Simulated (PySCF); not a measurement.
Isomers of C5H11NOSi2, one GFN2-xTB conformer each. Single-point energies are computed at PBE0/pcSseg-1 (PySCF, gas phase, no added dispersion term), electronic only.

Question: Rank them by PBE0/pcSseg-1 energy, lowest first (kJ/mol).
A. `[N:1]#[C:2][SiH2:3][CH2:4][C:5](=[O:6])[CH2:7][CH2:8][SiH3:9]` with C2–Si3–C4–C5 -178°, Si3–C4–C5–O6 -3°, C4–C5–C7–C8 -158°, C5–C7–C8–Si9 -46°
B. `[CH:1]#[C:2][CH2:3][C:4](=[CH2:5])[SiH2:6][O:7][SiH2:8][NH2:9]` with C2–C3–C4–C5 -116°, C3–C4–Si6–O7 171°, C4–Si6–O7–Si8 176°, Si6–O7–Si8–N9 42°, O7–Si8–N9–H 179° and 40°
C. `[CH:1]#[C:2][CH2:3][C@@H:4]1[CH2:5][SiH2:6][O:7][Si@H:8]1[NH2:9]` with C2–C3–C4–C5 -60°, O7–Si8–N9–H -176° and -40°, C3–C4–C5–Si6 -157°, C4–C5–Si6–O7 25°, C5–Si6–O7–Si8 -8°, Si6–O7–Si8–N9 -124°
D. `[CH2:1]=[C:2]([CH3:3])[CH2:4][O:5][Si@@H:6]([SiH3:7])[C:8]#[N:9]` with C1–C2–C4–O5 0°, C2–C4–O5–Si6 151°, C4–O5–Si6–Si7 -168°
E. `[N:1]#[C:2][SiH2:3][O:4][SiH2:5][CH2:6][CH:7]1[CH2:8][CH2:9]1` with C2–Si3–O4–Si5 15°, Si3–O4–Si5–C6 55°, O4–Si5–C6–C7 -49°, Si5–C6–C7–C8 161°
F. `[CH2:1]=[N:2][SiH2:3][Si@@H:4]([C:5]#[C:6][CH3:7])[O:8][CH3:9]` with C1–N2–Si3–Si4 -114°, N2–Si3–Si4–C5 72°, Si3–Si4–O8–C9 -176°

Answer: C (0.0), E (0.6), B (98.7), D (142.1), A (143.6), F (231.8).

As drawn, the lowest has an N–H bond, which the highest lacks; the highest has a C=N bond and an Si–Si bond, which the lowest lacks. Neighbours about 10 kJ/mol apart or less (C#CC[C@@H]1C[SiH2]O[Si@H]1N and N#C[SiH2]O[SiH2]CC1CC1; C=C(C)CO[Si@@H]([SiH3])C#N and N#C[SiH2]CC(=O)CC[SiH3]) can change places with a better method, another conformer or zero-point energy. GFN2-xTB itself gives, in the same order: 0.0, 14.1, 50.2, 206.0, 260.1, 217.4. Both levels put the same isomer lowest; measured from each level's own lowest isomer, the values differ by up to 116.5 kJ/mol (N#C[SiH2]CC(=O)CC[SiH3]: 260.1 against 143.6).

Q: Which frontier levels, dipoles and rotational constants go with these structures?

A: 
```
                     SMILES  HOMO (eV, PBE0/pcSseg-1)  LUMO (eV)  dipole (D)       A, B, C (MHz)
C#CC[C@@H]1C[SiH2]O[Si@H]1N                     -7.34       0.57        1.23  1781, 811.6, 600.8
     N#C[SiH2]O[SiH2]CC1CC1                     -7.77      -0.83        3.08  1314, 931.8, 637.8
    C#CCC(=C)[SiH2]O[SiH2]N                     -7.45      -0.24        1.65  2775, 489.5, 448.7
 C=C(C)CO[Si@@H]([SiH3])C#N                     -7.40      -1.30        3.19  1551, 639.1, 510.7
    N#C[SiH2]CC(=O)CC[SiH3]                     -8.18      -1.47        4.00  3734, 449.9, 411.7
   C=N[SiH2][Si@@H](C#CC)OC                     -6.80      -0.73        2.91  1115, 781.4, 489.6
```

Q: As an exercise, what shares would exp(−E/RT) give at 298.15 K from these electronic energies alone (no entropy, no degeneracies)?

A: RT = 2.479 kJ/mol: C#CC[C@@H]1C[SiH2]O[Si@H]1N 56.0 %, N#C[SiH2]O[SiH2]CC1CC1 44.0 %, C#CCC(=C)[SiH2]O[SiH2]N under 0.1 %, C=C(C)CO[Si@@H]([SiH3])C#N under 0.1 %, N#C[SiH2]CC(=O)CC[SiH3] under 0.1 %, C=N[SiH2][Si@@H](C#CC)OC under 0.1 %.

Cost: 6 timed runs behind this (PBE0/pcSseg-1 NMR shielding; inputs of 20 atoms) needed 50 s to 3.1 min of wall time each (median 88 s), on one thread of various AMD EPYC, Arm Neoverse and Intel Xeon processors. The hosts were shared, so the times are rough.
